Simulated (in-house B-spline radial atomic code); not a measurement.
Orbital energies and mean radii along the 92-electron series, configuration [Rn] 5f6. The effective charge is n√(-2ε), a non-relativistic measure. Computed with a radial B-spline atomic code at the basis-set limit: non-relativistic Hartree-Fock, average of the configuration, point nuclei.

For ions that NIST doesn't list, the configuration is carried over from the isoelectronic series.

This level leaves out relativity, spin-orbit splitting included, which matters for heavy ions.

| ion | Z | energy of 5d (Eh) | mean radius of 5d (bohr) | energy of 5p (Eh) | mean radius of 5p (bohr) | energy of 4d (Eh) | mean radius of 4d (bohr) | energy of 5s (Eh) | mean radius of 5s (bohr) | effective charge of 5d |
| --- | --- | --- | --- | --- | --- | --- | --- | --- | --- | --- |
| Fl22+ | 114 | -31.365 | 0.55261 | -37.617 | 0.5329 | -84.164 | 0.26314 | -40.994 | 0.52391 | 39.601 |
| Mc23+ | 115 | -33.155 | 0.54334 | -39.533 | 0.52497 | -87.504 | 0.25993 | -42.976 | 0.51651 | 40.715 |
| Lv24+ | 116 | -34.987 | 0.53438 | -41.492 | 0.51727 | -90.911 | 0.25679 | -45 | 0.50931 | 41.825 |
| Ts25+ | 117 | -36.862 | 0.52573 | -43.494 | 0.5098 | -94.384 | 0.25372 | -47.067 | 0.50232 | 42.931 |
| Og26+ | 118 | -38.779 | 0.51737 | -45.538 | 0.50254 | -97.922 | 0.25073 | -49.177 | 0.49551 | 44.033 |

Problem. How does the screening of 5d change?

Solution. Z less the effective charge goes from 74.40 at Z = 114 to 73.97 at Z = 118.

Time and hardware: 5 timed runs behind this took 0.08 to 0.14 s of wall time each (median 0.08 s), on one thread (processor not recorded).
